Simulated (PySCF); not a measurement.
# Does the structure fit the spectrum?

A compound C4H7N3 gives the data below (simulated from a calculation) and was assigned the structure `Cc1cnn(C)n1`.

13C{1H} NMR (computed): δ 145.1 (CH, 2C), 41.9 (CH2), 22.2 (CH3).

1H NMR (400 MHz, computed): δ 7.84 (s, 2H), 4.06 (q, J = 7.6 Hz, 2H), 1.42 (t, J = 7.6 Hz, 3H).

[PySCF: σ from GIAO-PBE0/pcSseg-1; B3LYP/pcJ-1 coupling constants (spin–dipole term only in couplings to heteroatoms); geometry from GFN2-xTB; in vacuum; non-relativistic; equivalent nuclei averaged; single conformer]

Shifts are taken against calculated references (same method and geometry level): TMS for 1H and 13C.

Question: Compare with the shifts computed for the proposed structure, pairing carbons in order of shift.

Answer: Atoms are numbered as in `[CH3:1][c:2]1[cH:3][n:4][n:5]([CH3:6])[n:7]1` (H(Xn): hydrogen on atom n).

```json
{"atom": "C2", "computed for proposal": "147.3", "given list": "145.1", "difference": "+2.2"}
{"atom": "C3", "computed for proposal": "139.0", "given list": "145.1", "difference": "-6.1"}
{"atom": "C6", "computed for proposal": "41.3", "given list": "41.9", "difference": "-0.6"}
{"atom": "C1", "computed for proposal": "12.8", "given list": "22.2", "difference": "-9.4"}
```

The rms difference is 5.7 ppm and the largest -9.4 ppm at C1 (methyl carbon on an aromatic ring). The proposal also would give 4 carbon signals, not 3. The carbon types in order of shift don't match either: C, CH, CH3, CH3 for the proposal against CH, CH, CH2, CH3 in the data. The proposal doesn't fit.

Question: Which isomer fits?

Answer: `InChI=1S/C4H7N3/c1-2-7-3-5-6-4-7/h3-4H,2H2,1H3`.

Carbon types of the structure: 2 × CH, 1 × CH2, 1 × CH3, which accounts for all hydrogens. δC 145.1: aromatic CH between two ring heteroatoms. δC 41.9: sp3 CH2 bonded to N; the inductive effect lowers its shielding. δC 22.2: methyl carbon; aliphatic region, no heteroatom directly attached. δH 4.06: hydrogen on an sp3 CH2 bonded to N; its carbon carries N, which withdraws density. The protons at 1.42 and 4.06 share a coupling of 7.6 Hz (vicinal).

Other isomers checked: CCn1nccn1 (rms 6.9 ppm); Cc1nncn1C (rms 8.4 ppm).

This is the structure that produced the data.

Multiplet labels drop couplings under 1 Hz and merge nearly equal ones. Unscaled 3J(H,H) at this level run about 10 % above measured values. Shifts are as computed. Against solution values, carbons near 30 ppm lie about +3 ppm off and those near 130 ppm about +5 ppm. Of 1211 compounds with measured shifts, 218 miss one by over three times the rms of a fit or turn the order of signals round; such compounds aren't used in these exercises.

Wall-clock times with 14 atoms in the input: PBE0/pcSseg-1 NMR shielding (4 runs), 15 to 47 s each; B3LYP/pcJ-1 indirect spin-spin coupling, 59 s. They ran on one thread of Arm Neoverse V1 or Intel Xeon Platinum 8488C (where recorded). The times give a sense of scale, and aren't a controlled comparison. Some hosts were shared with other jobs, which can slow a run.
